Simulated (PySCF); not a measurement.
PySCF input file for C2H5FO2Si, SMILES FC1([SiH3])OCO1, PBE0-D3(BJ)/def2-SVP. Geometry optimised at PBE0-D3(BJ)/def2-SVP. This is a generated structure with no PubChem entry under its InChIKey; it may be hypothetical.

```python
import numpy as np
from pyscf import gto, scf, dft, df
from pyscf.hessian import thermo

mol = gto.M(
    atom='''
    F    -1.64805642    0.02521822   -0.00000000
    C    -0.29024656    0.07515852    0.00000000
    Si    0.42297688   -1.71552881   -0.00000000
    O     0.17913891    0.91228821   -1.01785383
    C     0.66704264    1.76248371    0.00000000
    O     0.17913891    0.91228820    1.01785383
    H     1.90911682   -1.60137974   -0.00000001
    H    -0.04866360   -2.41840777   -1.22569763
    H    -0.04866359   -2.41840778    1.22569763
    H     1.76879282    1.84003350    0.00000000
    H     0.20324996    2.76613643    0.00000000
    ''',
    basis='def2-SVP',
    charge=0,
    spin=0,
    max_memory=1600,
    verbose=3,
)
mf = dft.RKS(mol, xc='pbe0').density_fit(auxbasis='def2-universal-jkfit')
mf.disp = 'd3bj'
mf.grids.level = 3
mf.conv_tol = 1e-11
mf.max_cycle = 100
mf.kernel()

# [left out here: the lines that compute and print the analytic Hessian (its translational invariance restored by hand, since the grid's response is missing), thermochemistry and intensities]
```

Log of the run:

```
[...]
Mode                                 6                   7                   8
Irrep
Freq [cm^-1]                      592.4689            632.5191            654.4534
Reduced mass [au]                   2.3544              1.4565              2.1233
Force const [Dyne/A]                0.4869              0.3433              0.5358
Char temp [K]                     852.4309            910.0541            941.6127
Normal mode                   x     y     z       x     y     z       x     y     z
       0   F                 0.09  0.06 -0.00    0.00 -0.00  0.03   -0.13 -0.02  0.00
       1   C                 0.04 -0.03  0.00    0.00 -0.00 -0.05   -0.05  0.02 -0.00
       2  Si                 0.03  0.04  0.00   -0.00 -0.00  0.06    0.06 -0.00  0.00
       3   O                -0.07 -0.03 -0.02    0.02  0.05 -0.05    0.05  0.00  0.01
       4   C                -0.04 -0.07  0.00   -0.00  0.00  0.02    0.03  0.02  0.00
       5   O                -0.07 -0.03  0.02   -0.02 -0.05 -0.05    0.05  0.00 -0.01
       6   H                 0.06 -0.42 -0.00   -0.00  0.00 -0.20    0.09 -0.53 -0.00
       7   H                -0.23  0.21  0.00   -0.19  0.50 -0.16   -0.22  0.15  0.02
       8   H                -0.23  0.21 -0.00    0.19 -0.50 -0.16   -0.22  0.15 -0.02
       9   H                -0.04 -0.14 -0.00   -0.00  0.00  0.06    0.02  0.08  0.00
      10   H                 0.02 -0.04  0.00   -0.00 -0.00  0.07   -0.02  0.01  0.00
Mode                                 9                  10                  11
Irrep
Freq [cm^-1]                      895.9988            934.3961            937.2003
Reduced mass [au]                   1.1314              1.0465              1.0508
Force const [Dyne/A]                0.5351              0.5383              0.5438
Char temp [K]                    1289.1428           1344.3880           1348.4226
Normal mode                   x     y     z       x     y     z       x     y     z
       0   F                -0.01  0.00 -0.00    0.01 -0.00  0.00    0.00 -0.00  0.00
       1   C                 0.02 -0.04  0.00   -0.02 -0.01 -0.00   -0.00  0.00 -0.02
       2  Si                 0.02 -0.05 -0.00    0.03  0.01  0.00   -0.00 -0.00  0.03
       3   O                 0.00  0.01  0.01    0.00  0.00  0.00   -0.00 -0.01  0.01
       4   C                -0.00  0.00  0.00    0.00  0.00 -0.00   -0.00 -0.00  0.00
       5   O                 0.00  0.01 -0.01    0.00  0.00 -0.00    0.00  0.01  0.01
       6   H                -0.03  0.53  0.00   -0.01  0.31 -0.00    0.00  0.00 -0.75
       7   H                -0.24  0.45 -0.18   -0.46 -0.29  0.36    0.42 -0.06 -0.11
       8   H                -0.24  0.45  0.18   -0.46 -0.29 -0.36   -0.42  0.06 -0.11
       9   H                 0.00 -0.00  0.00    0.00  0.01 -0.00   -0.00 -0.00 -0.02
      10   H                 0.02  0.01  0.00    0.00  0.00 -0.00   -0.00 -0.00 -0.01
Mode                                12                  13                  14
Irrep
Freq [cm^-1]                      980.8750           1029.4509           1083.4460
Reduced mass [au]                  10.7297              7.4754              3.7316
Force const [Dyne/A]                6.0823              4.6676              2.5808
Char temp [K]                    1411.2608           1481.1507           1558.8376
Normal mode                   x     y     z       x     y     z       x     y     z
       0   F                -0.01 -0.02  0.00    0.00  0.00 -0.00   -0.00  0.00 -0.02
       1   C                -0.02  0.06  0.00   -0.00 -0.00  0.11    0.00 -0.00  0.19
       2  Si                 0.00 -0.02  0.00   -0.00  0.00  0.00   -0.00  0.00 -0.01
       3   O                 0.03  0.03 -0.15    0.05  0.10  0.03   -0.01 -0.00 -0.10
       4   C                -0.03 -0.08 -0.00    0.00  0.00 -0.17   -0.00  0.00  0.05
       5   O                 0.03  0.03  0.15   -0.05 -0.10  0.03    0.01  0.00 -0.10
       6   H                -0.00  0.04  0.00   -0.00 -0.00 -0.03   -0.00  0.00 -0.06
       7   H                -0.01  0.00 -0.01    0.03 -0.01  0.00    0.07 -0.06  0.01
       8   H                -0.01  0.00  0.01   -0.03  0.01  0.00   -0.07  0.06  0.01
       9   H                -0.04 -0.02 -0.00    0.00 -0.00  0.05   -0.00 -0.00  0.28
      10   H                -0.10 -0.12 -0.00    0.00  0.00 -0.24    0.00  0.00  0.33
Mode                                15                  16                  17
Irrep
Freq [cm^-1]                     1111.4906           1112.3630           1154.6746
Reduced mass [au]                   1.0964              3.9484              3.4565
Force const [Dyne/A]                0.7980              2.8785              2.7152
Char temp [K]                    1599.1875           1600.4426           1661.3196
Normal mode                   x     y     z       x     y     z       x     y     z
       0   F                 0.00 -0.00 -0.00   -0.08  0.01  0.00   -0.02  0.00  0.00
       1   C                -0.00 -0.00  0.02    0.18  0.01 -0.00    0.03 -0.06 -0.00
       2  Si                 0.00 -0.00  0.00   -0.00  0.01  0.00   -0.00  0.01  0.00
       3   O                 0.04  0.00  0.01   -0.02 -0.05 -0.05    0.06  0.07  0.04
       4   C                 0.00 -0.00 -0.04   -0.02  0.10 -0.00   -0.15 -0.10  0.00
       5   O                -0.04 -0.00  0.01   -0.02 -0.05  0.05    0.06  0.07 -0.04
       6   H                 0.00 -0.00 -0.00   -0.00  0.05  0.00   -0.00 -0.04  0.00
       7   H                -0.00  0.01 -0.00   -0.01 -0.04  0.04    0.03 -0.04  0.02
       8   H                 0.00 -0.01 -0.00   -0.01 -0.04 -0.04    0.03 -0.04 -0.02
       9   H                 0.00  0.00 -0.70   -0.01 -0.27 -0.00   -0.13 -0.42 -0.00
      10   H                -0.00 -0.00  0.64    0.25  0.22  0.00    0.18  0.06 -0.00
Mode                                18                  19                  20
Irrep
Freq [cm^-1]                     1180.0579           1239.4949           1401.7403
Reduced mass [au]                   2.7665              8.0953              1.4547
Force const [Dyne/A]                2.2698              7.3278              1.6841
Char temp [K]                    1697.8406           1783.3573           2016.7923
Normal mode                   x     y     z       x     y     z       x     y     z
       0   F                 0.07 -0.01 -0.00    0.01 -0.02 -0.00   -0.00  0.00  0.00
       1   C                -0.16  0.01  0.00    0.02  0.25  0.00    0.00 -0.00 -0.07
       2  Si                 0.00 -0.01 -0.00    0.01 -0.02 -0.00   -0.00  0.00  0.00
       3   O                 0.03 -0.04 -0.02    0.00 -0.04  0.05   -0.01 -0.02  0.04
       4   C                -0.06  0.11  0.00   -0.05 -0.05 -0.00    0.00 -0.00 -0.13
       5   O                 0.03 -0.04  0.02    0.00 -0.04 -0.05    0.01  0.02  0.04
       6   H                 0.00 -0.02 -0.00    0.02  0.07  0.00    0.00  0.00  0.01
       7   H                -0.01  0.04 -0.03   -0.03  0.02 -0.02   -0.01  0.01 -0.01
       8   H                -0.01  0.04  0.03   -0.03  0.02  0.02    0.01 -0.01 -0.01
       9   H                -0.03 -0.28  0.00   -0.05 -0.17  0.00    0.00  0.00  0.58
      10   H                 0.35  0.32  0.00   -0.06 -0.07  0.00   -0.00 -0.00  0.57
Mode                                21                  22                  23
Irrep
Freq [cm^-1]                     1547.7747           2251.8316           2265.0459
Reduced mass [au]                   1.1266              1.0192              1.0514
Force const [Dyne/A]                1.5901              3.0451              3.1781
Char temp [K]                    2226.9031           3239.8843           3258.8968
Normal mode                   x     y     z       x     y     z       x     y     z
       0   F                -0.00 -0.00 -0.00   -0.00  0.00  0.00    0.00  0.00  0.00
       1   C                 0.02  0.03 -0.00    0.00 -0.00  0.00   -0.00 -0.00  0.00
       2  Si                -0.00 -0.00  0.00   -0.01  0.01 -0.00   -0.03 -0.02 -0.00
       3   O                -0.00 -0.01 -0.00    0.00  0.00 -0.00    0.00  0.00 -0.00
       4   C                -0.04 -0.08 -0.00   -0.00 -0.00  0.00    0.00  0.00  0.00
       5   O                -0.00 -0.01  0.00    0.00  0.00  0.00    0.00  0.00  0.00
       6   H                -0.00  0.00 -0.00    0.69  0.06  0.00    0.69  0.05 -0.00
       7   H                 0.00 -0.00  0.00   -0.16 -0.23 -0.41    0.15  0.23  0.41
       8   H                 0.00 -0.00 -0.00   -0.16 -0.23  0.41    0.14  0.23 -0.41
       9   H                -0.08  0.67  0.00   -0.00  0.00 -0.00   -0.00  0.00 -0.00
      10   H                 0.60  0.24  0.00    0.00 -0.00 -0.00   -0.00  0.00 -0.00
Mode                                24                  25                  26
Irrep
Freq [cm^-1]                     2268.8414           3042.2060           3110.0711
Reduced mass [au]                   1.0524              1.0557              1.1177
Force const [Dyne/A]                3.1919              5.7567              6.3697
Char temp [K]                    3264.3577           4377.0572           4474.6999
Normal mode                   x     y     z       x     y     z       x     y     z
       0   F                 0.00 -0.00 -0.00   -0.00 -0.00 -0.00    0.00 -0.00  0.00
       1   C                -0.00  0.00  0.00    0.00  0.00  0.00   -0.00  0.00 -0.00
       2  Si                -0.00 -0.00  0.04   -0.00  0.00 -0.00   -0.00 -0.00  0.00
       3   O                 0.00 -0.00 -0.00   -0.00 -0.00 -0.00    0.00 -0.00 -0.00
       4   C                -0.00 -0.00  0.00   -0.03 -0.06  0.00   -0.08  0.04  0.00
       5   O                -0.00  0.00 -0.00   -0.00 -0.00  0.00    0.00 -0.00  0.00
       6   H                 0.00  0.00  0.01    0.00 -0.00  0.00    0.00  0.00 -0.00
       7   H                -0.22 -0.33 -0.56    0.00 -0.00 -0.00    0.00  0.00  0.00
       8   H                 0.22  0.33 -0.56    0.00 -0.00  0.00    0.00  0.00 -0.00
       9   H                -0.00 -0.00 -0.00    0.63  0.02 -0.00    0.72  0.04 -0.00
      10   H                -0.00  0.00 -0.00   -0.33  0.66 -0.00    0.26 -0.55 -0.00
temperature 298.1500 [K]
pressure 101325.00 [Pa]
Rotational constants [GHz] 4.73258 2.42574 2.08174
Symmetry number 1
Zero-point energy (ZPE) 0.07067 [Eh]   185552.652 [J/mol]
                           tot       elec      trans        rot        vib
Entropy [J/mol/K]       335.921      0.000    167.156    112.968     55.797
Cv [J/mol/K]             95.913      0.000     12.472     12.472     70.970
Cp [J/mol/K]            104.228      0.000     20.786     12.472     70.970
Internal energy [J/mol]                      3718.434   3718.434 195343.617
Internal energy [Eh]   -618.07306  -618.15029
Enthalpy [J/mol]                             6197.391   3718.434 195343.617
Enthalpy [Eh]          -618.07211
Gibbs free energy [J/mol]                  -43640.308 -29962.950 178707.812
Gibbs free energy [Eh] -618.11026
mode   freq/cm-1   IR/(km/mol)
   1      130.55         2.422
   2      145.75         0.087
   3      214.62         0.002
   4      235.53         2.063
   5      412.88        19.101
   6      456.25         1.847
   7      592.47        11.407
   8      632.52        50.465
   9      654.45        39.082
  10      896.00       277.646
  11      934.40        25.452
  12      937.20        33.567
  13      980.88        25.597
  14     1029.45         3.051
  15     1083.45        89.809
  16     1111.49         0.073
  17     1112.36       217.822
  18     1154.67       146.322
  19     1180.06        99.664
  20     1239.49       130.892
  21     1401.74        15.788
  22     1547.77         2.617
  23     2251.83        35.199
  24     2265.05        96.758
  25     2268.84        87.542
  26     3042.21        88.791
  27     3110.07        37.503
max |gradient| / (hartree/bohr): 3.794988977099932e-05
APT charges: [-0.6074  1.1625  0.955  -0.7545  0.7927 -0.7545 -0.2335 -0.2311 -0.2311
 -0.046  -0.0522]
```

The run converged.
